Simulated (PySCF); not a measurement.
Cl$_{3}$NbO (SMILES [O]=[Nb]([Cl])([Cl])[Cl]), singlet, geometry from GFN2-xTB (such geometries of metal compounds can be far from the true shape) (all electrons, no relativity), with bond 2-1 at 2.0 times its length.

Here is a job for PySCF.
```python
from pyscf import gto, scf

mol = gto.M(
    atom='''
Nb    0.24007063   -0.10404666   -0.12692450
O     3.01027593   -1.30465424   -1.59152232
Cl    0.67383078    0.90501679    1.77581036
Cl   -0.80064917    1.36296239   -1.38848845
Cl   -1.21696291   -1.68558407    0.32313055
''',
    basis='3-21g',
    verbose=4,
)

mf = scf.RHF(mol)
mf.kernel()
```

### Question
What does this run give for the number of basis functions, Mulliken (on the basis functions themselves) charges in atom order, nuclear repulsion energy?

### Answer

The charges belong to the closed-shell solution on which this run converges, at -5181.6524 Eh. It isn't the lowest one: an earlier SCF cycle passed through -5181.6552 Eh. RHF also keeps all electrons paired in the stretched Nb–O bond, and no broken-symmetry or higher-spin state was tried.

```
Property                                                                                                         Result
------------------------------------------------------------------  ---------------------------------------------------
number of basis functions                                                                                            84
Mulliken (on the basis functions themselves) charges in atom order  Nb1 1.01, O2 -0.30, Cl3 -0.23, Cl4 -0.23, Cl5 -0.23
nuclear repulsion energy                                                                                    732.0490 Eh
```
